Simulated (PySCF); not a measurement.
The aim was a calculation of H3BN, charge +1, singlet, at a GFN2-xTB geometry (a state made from the parent by changing its charge) with PySCF with TPSS/6-31G.

Here is a job for PySCF.
```python
from pyscf import gto, scf, dft

mol = gto.Mole()
mol.atom = '''
    B     0.772743   -0.103468   -0.020564
    N    -0.509250    0.068187    0.013552
    H     1.912240   -0.256043   -0.050889
    H    -0.993148    0.956357    0.188094
    H    -1.218056   -0.660283   -0.129249
'''
mol.basis = '6-31g'
mol.charge = 2
mol.spin = 0
mol.verbose = 4
mol.build()

mf = dft.RKS(mol)
mf.xc = 'tpss'
mf.kernel()
```

It wrote (shortened):

```
Traceback (most recent call last):
  File "input.py", line 15, in <module>
  File "site-packages/pyscf/gto/mole.py", line 2604, in build
  File "site-packages/pyscf/gto/mole.py", line 2392, in nelec
RuntimeError: Electron number 13 and spin 0 are not consistent
Note mol.spin = 2S = Nalpha - Nbeta, not 2S+1
```

### Question
Diagnose this run.

### Answer
The charge was typed as 2. The program stops before any SCF cycle: `RuntimeError: Electron number 13 and spin 0 are not consistent`. Mend: charge=1.
```diff
 mol.basis = '6-31g'
-mol.charge = 2
+mol.charge = 1
 mol.spin = 0
```
The mended run converges to -81.10120 Eh.
